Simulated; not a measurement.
Th XXVIII, 63 electrons, occupied as [Kr] 4d10 4f14 5s2 5p1 (the NIST ground configuration). Method: scalar-relativistic Kohn-Sham, SCAN, spin-polarised, spherical densities, finite nucleus; open shells are filled with parallel spins first (spin-orbit coupling, left out, can overturn this in heavy ions); meta-GGA in the generalised Kohn-Sham scheme; Fermi nuclear charge, rms radius 5.7848 fm; computed with a radial shooting solver on a logarithmic mesh with Libxc functionals.

X-ray form factor f0, the Fourier transform of the density (f0(0) = 63):

sin(theta)/lambda (1/angstrom)  f0 (electrons)
0.05                                    62.878
0.1                                     62.515
0.15                                    61.917
0.2                                     61.098
0.25                                    60.073
0.3                                     58.861
0.4                                     55.971
0.5                                     52.620
0.6                                     49.004
0.8                                     41.656
1                                       34.932
1.25                                    28.067
1.5                                     22.987
2                                       16.959

The run behind this took 0.3 s (wall time) on one thread (processor not recorded).
